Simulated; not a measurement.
Reactions of `ClC[SiH2][SbH2]`.

Calculated with an electronic-structure code (gas phase, PBE0-D4/def2-TZVP geometries, no zero-point term in ΔE). CCSD(T)/CBS is the MP2 limit (def2-TZVPP, def2-QZVPP) plus CCSD(T) − MP2 in def2-TZVPP, frozen cores. This one scheme is used for every species. Functionals use def2-TZVPP. Elements past krypton have def2 core potentials. For Ga, Ge, Sb, Sn, Te outer-core shells are correlated without core-valence functions, which leaves a few kJ/mol of doubt a bond. Scalar relativity is left out up to krypton. One conformer a species, not always the lowest. Close contacts that the SMILES don't draw, and that count in the energies: Ga···Cl 2.76 Å in `ClC[SiH2][GaH2]`.

| reaction | ωB97M-V (kJ/mol) | PBE-D4 (kJ/mol) | r2SCAN-D4 (kJ/mol) | CCSD(T)/CBS(def2) (kJ/mol) |
| --- | --- | --- | --- | --- |
| `ClC[SiH2][SbH2]` + `C[SiH](Cl)[GeH3]` → `C[SiH](Cl)[SbH2]` + `ClC[SiH2][GeH3]` | -2 | -2 | -2 | -2 |
| `ClC[SiH2][SbH2]` + `NCS` → `S[CH2][SbH2]` + `N[SiH2]CCl` | -65 | -48 | -61 | -67 |
| `ClC[SiH2][SbH2]` + H₂Te → `ClC[SiH2][TeH]` + `[SbH3]` | -29 | -27 | -31 | -29 |
| `ClC[SiH2][SbH2]` + `C[CH2][GaH][NH2]` → `CC[SiH2][SbH2]` + `[NH2][GaH][CH2]Cl` | -4 | -4 | -5 | -3 |
| `ClC[SiH2][SbH2]` + CH₃SH → `SC[SiH2][SbH2]` + `CCl` | -6 | -8 | -8 | -7 |
| `ClC[SiH2][SbH2]` + `S[CH2][GeH3]` → `ClC[SiH2][GeH3]` + `S[CH2][SbH2]` | 31 | 29 | 30 | 31 |
| `ClC[SiH2][SbH2]` + H₂Te → `ClC[TeH]` + `[SiH3][SbH2]` | 43 | 38 | 41 | 37 |
| `ClC[SiH2][SbH2]` + `N[SiH](F)[O][SnH3]` → `N[SiH](F)[O][SbH2]` + `ClC[SiH2][SnH3]` | 34 | 31 | 35 | 38 |
| `ClC[SiH2][SbH2]` + `[GaH3]` → `ClC[SiH2][GaH2]` + `[SbH3]` | 6 | 1 | 3 | 8 |
| `ClC[SiH2][SbH2]` + `CN[SiH](C)O` → `CN[SiH2]CCl` + `C[SiH](O)[SbH2]` | 23 | 23 | 23 | 23 |

Largest T1 diagnostic: 0.014, for `[SbH3]`.

Wall-clock times of runs on species here (3 to 14 atoms): PBE-D4/def2-TZVPP single point (27 runs), 0.3 to 3.9 s each on 2 to 4 threads; CCSD(T)/def2-TZVPP single point (27 runs), 0.75 s to 5.7 min each on 2 to 4 threads, plus one NVIDIA H100 GPU for one of the runs. They ran on various AMD EPYC, Arm Neoverse and Intel Xeon processors (where recorded). Some hosts and some GPUs were shared with other jobs. The program was a development build.
